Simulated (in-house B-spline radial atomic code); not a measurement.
Inner levels of meitnerium as electrons are removed. A shift is the extra binding of the orbital against the neutral atom ([Rn] 5f14 6d7 7s2). The density at the nucleus is averaged over the nuclear charge. Computed with a B-spline radial code for spherical atoms: Dirac-Hartree-Fock, average of the configuration, finite nuclei.

For ions that NIST doesn't list, the configuration is carried over from the isoelectronic series.

```
  ion           configuration  shift of 5p1/2 (eV)  shift of 4f5/2 (eV)  shift of 5d3/2 (eV)  radius of 5p1/2 (bohr)  radius of 4f5/2 (bohr)  radius of 5d3/2 (bohr)  Σ<r²> (bohr²)  change of density at nucleus (bohr⁻³)
Mt22+  [Xe] 4f14 5d10 5f7 6s2               494.75               514.05               479.99                 0.48531                 0.25989                 0.58454         14.606                                 7041.8
Mt23+  [Xe] 4f14 5d10 5f6 6s2               530.75               552.97               513.72                  0.4841                 0.25969                  0.5814         13.929                                 8280.6
Mt24+  [Xe] 4f14 5d10 5f5 6s2               567.36                592.7               547.99                 0.48284                 0.25947                 0.57825          13.28                                 9562.1
Mt25+  [Xe] 4f14 5d10 5f4 6s2                    ?                    ?                    ?                       ?                       ?                       ?              ?                                      ?
Mt26+  [Xe] 4f14 5d10 5f3 6s2               642.32               674.52               618.07                 0.48021                 0.25899                 0.57194         12.056                                12253.2
Mt27+  [Xe] 4f14 5d10 5f2 6s2                    ?                    ?                    ?                       ?                       ?                       ?              ?                                      ?
Mt28+  [Xe] 4f14 5d10 5f1 6s2               719.55               759.45               690.19                 0.47745                 0.25844                 0.56563         10.922                                15114.6
Mt29+  [Xe] 4f14 5d10 5f1 6s1               752.13               794.24                721.8                 0.47677                 0.25829                 0.56372         10.101                                 1554.3
Mt30+      [Xe] 4f14 5d10 5f1                    ?                    ?                    ?                       ?                       ?                       ?              ?                                      ?
Mt31+          [Xe] 4f14 5d10               825.28               874.07               791.27                 0.47462                 0.25782                 0.55866         8.8011                               -11596.8
Mt32+           [Xe] 4f14 5d9               866.36               921.57               831.14                 0.47284                 0.25745                 0.55489          8.369                               -10197.3
Mt33+           [Xe] 4f14 5d8               907.83               969.63                871.4                 0.47106                 0.25707                 0.55149         7.9474                                -8759.8
Mt34+           [Xe] 4f14 5d7               949.68              1018.23               912.05                 0.46927                 0.25668                 0.54814         7.5358                                -7284.9
```

**Question.** Fill in the row of Mt25+.

**Answer.** shift of 5p1/2 (eV): 604.55; shift of 4f5/2 (eV): 633.22; shift of 5d3/2 (eV): 582.77; radius of 5p1/2 (bohr): 0.48154; radius of 4f5/2 (bohr): 0.25924; radius of 5d3/2 (bohr): 0.5751; Σ<r²> (bohr²): 12.656; change of density at nucleus (bohr⁻³): 10886.4.

**Question.** Fill in the row of Mt27+.

**Answer.** shift of 5p1/2 (eV): 680.66; shift of 4f5/2 (eV): 716.6; shift of 5d3/2 (eV): 653.88; radius of 5p1/2 (bohr): 0.47885; radius of 4f5/2 (bohr): 0.25872; radius of 5d3/2 (bohr): 0.56879; Σ<r²> (bohr²): 11.478; change of density at nucleus (bohr⁻³): 13662.7.

**Question.** Fill in the row of Mt30+.

**Answer.** shift of 5p1/2 (eV): 785.04; shift of 4f5/2 (eV): 829.43; shift of 5d3/2 (eV): 753.72; radius of 5p1/2 (bohr): 0.47608; radius of 4f5/2 (bohr): 0.25813; radius of 5d3/2 (bohr): 0.56179; Σ<r²> (bohr²): 9.2996; change of density at nucleus (bohr⁻³): -12463.7.

Cost: 14 timed runs behind this took 0.75 to 2.5 s of wall time each (median 1.3 s), on one thread (processor not recorded).
